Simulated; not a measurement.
`C[C@@H]1CCC[C@@H](C)C1`. Total charge 0; spin multiplicity 1. The structure was optimised at the PBE0-D4/def2-TZVP level.

```xyz
24

C     1.080   -1.781   -1.037
C     1.067   -0.258   -1.022
C     1.784    0.316    0.201
C     0.992    0.123    1.487
C    -0.410    0.702    1.360
C    -1.163    0.119    0.169
C    -2.547    0.730    0.033
C    -0.350    0.310   -1.108
H     2.105   -2.162   -1.025
H     0.562   -2.209   -0.176
H     0.592   -2.166   -1.936
H     1.611    0.077   -1.914
H     1.942    1.390    0.045
H     2.778   -0.134    0.295
H     0.924   -0.944    1.729
H     1.520    0.591    2.323
H    -0.979    0.533    2.280
H    -0.342    1.791    1.231
H    -1.285   -0.958    0.344
H    -3.095    0.292   -0.806
H    -2.478    1.808   -0.143
H    -3.141    0.578    0.939
H    -0.880   -0.137   -1.956
H    -0.289    1.387   -1.314
```

What is the dipole moment at PBE/def2-TZVPP? (Estimate.)

The program gave: 0.12 D, with components (0.11, -0.04, -0.01) D in this frame, pointing from negative to positive charge.

And with r2SCAN, B3LYP, ωB97M-V? (An estimate is asked.)

The program gave: r2SCAN 0.12 D, B3LYP 0.12 D, ωB97M-V 0.11 D.

Give the Mulliken charges with PBE, ωB97M-V, r2SCAN in def2-TZVPP. (Best estimate.)

Computed: 
```
atom    PBE  ωB97M-V  r2SCAN
  C1  -0.29    -0.32   -0.23
  C2   0.12    -0.04    0.23
  C3  -0.11    -0.21   -0.07
  C4  -0.12    -0.22   -0.06
  C5  -0.12    -0.19   -0.07
  C6   0.08    -0.06    0.18
  C7  -0.28    -0.33   -0.20
  C8  -0.15    -0.23   -0.15
  H9   0.07     0.10    0.04
 H10   0.07     0.10    0.05
 H11   0.07     0.10    0.04
 H12   0.03     0.08   -0.02
 H13   0.05     0.11    0.02
 H14   0.05     0.10    0.02
 H15   0.05     0.10    0.02
 H16   0.06     0.10    0.02
 H17   0.05     0.10    0.02
 H18   0.04     0.10    0.01
 H19   0.03     0.09   -0.01
 H20   0.07     0.10    0.04
 H21   0.07     0.10    0.04
 H22   0.07     0.10    0.04
 H23   0.05     0.10    0.02
 H24   0.04     0.11    0.02
```

B3LYP here is the variant with VWN-RPA as its local correlation; programs differ in this.

Wall times of runs on this molecule (24 atoms): wB97M-V/def2-TZVPP single point, 4.9 s; PBE0-D4/def2-TZVPP single point, 9 s; B97M-V/def2-TZVPP single point, 11 s; PBE0-D4/def2-TZVP relaxation, 35 s. They ran on one NVIDIA H100 GPU, with 4 threads of AMD EPYC 7R13. The hosts and some GPUs were shared, so the times are rough. The program was a development build.
